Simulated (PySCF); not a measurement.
Several orderings of computed values.

Species are written as SMILES; each is one conformer at its optimised geometry, gas phase, non-relativistic unless stated. Electronic properties by PySCF.

The conformers computed, where there is a choice (atom-mapped SMILES and torsion angles):
- `[CH2:1][CH2:2][CH2:3][CH2:4][C:5](=[O:6])[O:7][CH3:8]`: C1–C2–C3–C4 57°, C2–C3–C4–C5 -62°, C3–C4–C5–O6 -62°, C4–C5–O7–C8 176°
- `[CH2:1]=[C:2]([CH3:3])[CH:4][O:5][CH2:6][O:7][CH3:8]`: C1–C2–C4–O5 -179°, C2–C4–O5–C6 179°, C4–O5–C6–O7 -61°, O5–C6–O7–C8 -66°
- `[CH2:1]=[C:2]([O:3][CH3:4])[C@H:5]([CH3:6])[CH:7][OH:8]`: C1–C2–O3–C4 0°, C1–C2–C5–C6 -121°, C2–C5–C7–O8 55°, H–O8–C7–C5 -16°
- `[CH2:1][C:2](=[O:3])[O:4][CH2:5][CH:6]([CH3:7])[CH3:8]`: C1–C2–O4–C5 180°, C2–O4–C5–C6 -111°, O4–C5–C6–C7 70°
- `[CH2:1][C@@H:2]([CH3:3])[C@H:4]([CH3:5])[C:6](=[O:7])[OH:8]`: C1–C2–C4–C5 -68°, C2–C4–C6–O7 99°, H–O8–C6–C4 178°
- `[CH3:1][C:2]([CH:3]=[O:4])[O:5][CH:6]([CH3:7])[CH3:8]`: C1–C2–C3–O4 2°, C1–C2–O5–C6 -178°, C2–O5–C6–C7 -162°
- `[CH2:1][C:2](=[CH2:3])[N:4]=[CH2:5]`: C1–C2–N4–C5 132°
- `[CH3:1][C:2](=[O:3])[O:4][CH:5][CH:6]([CH3:7])[CH3:8]`: C1–C2–O4–C5 180°, C2–O4–C5–C6 180°, O4–C5–C6–C7 -119°

The conformers of `C[C](C=O)CCCO` [doublet state] aren't listed.

(1) Rank by isotropic g value, highest first (unrestricted B3LYP/pcH-1, mean-field spin–orbit at GFN2-xTB geometries).
A. `C[C](C=O)CCCO` [radical]
B. `[CH2]CCCC(=O)OC` [radical]
C. `CC(O[C](C)C=O)C` [radical]
D. `C=C(OC)[C@H](C)[CH]O` [radical]
E. `C([C@H]([C@H](C)[CH2])C)(=O)O` [radical]
F. `[CH2]C(=O)OCC(C)C` [radical]
G. `C=C(C)[CH]OCOC` [radical]

(2) By how much do the two ends of that ranking differ?

(3) Rank by smallest rotational constant, highest first (GFN2-xTB).
A. `CC(=O)O[CH]C(C)C` [radical]
B. `C=C(OC)[C@H](C)[CH]O` [radical]
C. `[CH2]C(=C)N=C` [radical]
D. `C=C(C)[CH]OCOC` [radical]

## Answers

(1) C (2.00520), A (2.00475), F (2.00374), D (2.00319), G (2.00305), B (2.00282), E (2.00263).

(2) By 0.00257, between `C[C](C=O)OC(C)C` [doublet state] and `[CH2][C@@H](C)[C@H](C)C(=O)O` [doublet state].

(3) C (3.273 GHz), B (1.360 GHz), D (0.955 GHz), A (0.903 GHz).

Cost: 9 timed runs behind this (inputs of 11 to 19 atoms) took 20 s to 2.6 min of wall time each (median 1.7 min), on one thread of various Arm Neoverse processors. The hosts were shared with other jobs, which can slow a run.
